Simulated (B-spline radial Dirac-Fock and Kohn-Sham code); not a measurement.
**Electron momentum distribution of U⁷¹⁺: Compton profiles**

System: U⁷¹⁺ in the configuration [Ar] 3d3.

The run's input, task.json:

```json
{"items": [{
  "Z": 92,
  "q": 71,
  "cfg": [[1, 0, 2], [2, 0, 2], [2, 1, 6], [3, 0, 2], [3, 1, 6], [3, 2, 3]],
  "A": 238,
  "rrms": 5.8571,
  "do": ["scatter"],
  "s": [0.0, 0.07, 0.08, 0.1, 0.12, 0.15, 0.18, 0.22, 0.27, 0.33, 0.41, 0.5, 0.61, 0.75, 0.92, 1.13, 1.39, 1.7, 2.09, 2.56, 3.14, 3.85, 4.72],
  "pz": [0, 0.1, 0.2, 0.3, 0.4, 0.5, 0.6, 0.8, 1.0, 1.2, 1.4, 1.6, 1.8, 2.0, 2.5, 3.0, 4.0, 5.0, 7.0, 10.0, 15.0, 20.0, 30.0, 40.0, 60.0, 100.0],
  "hv_scatter": [2000, 5000, 8047.8, 17479.3, 20000, 30000, 50000, 100000]
}]}
```

Run with: `python xray_run.py task.json out`

Model: the impulse approximation on configuration-average Dirac-Fock orbitals. Program: a radial finite-basis atomic code. pz is in atomic units of momentum; subshell profiles are per electron, for a selection of subshells; open shells are spread over both j values by their weights.

```csv
pz,J total,J 1s1/2,J 3s1/2,J 3d5/2
0,0.5335,0.00743,0.0542,0.0231
0.8,0.5324,0.00743,0.0537,0.0231
1,0.5318,0.00743,0.0534,0.0231
1.2,0.5310,0.00743,0.0531,0.0231
1.4,0.5301,0.00742,0.0527,0.0231
1.6,0.5290,0.00742,0.0522,0.0231
1.8,0.5278,0.00742,0.0517,0.0231
2,0.5265,0.00742,0.0511,0.0231
2.5,0.5226,0.00742,0.0495,0.0231
3,0.5177,0.00741,0.0475,0.0231
4,0.5055,0.00740,0.0429,0.0231
5,0.4899,0.00738,0.0377,0.0231
7,0.4497,0.00733,0.0268,0.0229
10,0.3747,0.00723,0.0137,0.0220
15,0.2526,0.00699,0.00526,0.0178
20,0.1700,0.00668,0.00470,0.0118
30,0.08931,0.00589,0.00264,0.00348
40,0.05045,0.00500,0.000693,0.000876
60,0.01858,0.00333,0.000154,6.66e-05
100,0.004552,0.00132,9.42e-05,1.29e-06
```

J(0) = 0.5335. The 3p3/2 subshell gives the largest part, 26 %.

Mean momentum ⟨p⟩ by subshell (a.u.): 1s1/2 111, 2s1/2 39.9, 2p1/2 51.6, 2p3/2 41.7, 3s1/2 21.1, 3p1/2 24.8, 3p3/2 22.0, 3d3/2 26.2, 3d5/2 25.3.

Values without a named source are computed, but for edge energies of neutral atoms, which are taken from tables.
